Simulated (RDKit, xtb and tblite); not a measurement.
Relaxed torsion scan: SMILES SC[SiH2]c1ccccc1 (C7H10SSi), singlet. Scanned: dihedral H10–S1–C2–Si3 and dihedral S1–C2–Si3–C4; all other coordinates were relaxed at GFN2-xTB. Points at φ and −φ are mirror images. Heavy atoms are numbered in the order of the SMILES SC[SiH2]c1ccccc1, hydrogens after them in the order of the atoms that carry them; the mirror image has the same energies with the sign of each dihedral reversed.

Methods: GFN2-xTB (xtb and tblite); MMFF94 // GFN2-xTB (RDKit); UFF // GFN2-xTB (RDKit).

Energies in kJ/mol at chosen points (x: dihedral H10–S1–C2–Si3 (°); y: dihedral S1–C2–Si3–C4 (°)), relative to x = 180, y = -60:

| method | (180, -150) | (-150, -90) | (120, 0) | (-90, 120) | (0, 180) | (180, 90) | (-60, -120) |
|---|---|---|---|---|---|---|---|
| GFN2-xTB | 0.9 | 2.5 | 9.3 | 3.7 | -2.7 | 0.5 | -0.2 |
| MMFF94 | 4.3 | 4.2 | 24.7 | 9.6 | 8.8 | 1.3 | 5.9 |
| UFF | 6.2 | 7.4 | 20.7 | 15.0 | 14.8 | 3.7 | 12.0 |

MMFF94 has few fitted parameters for silicon.
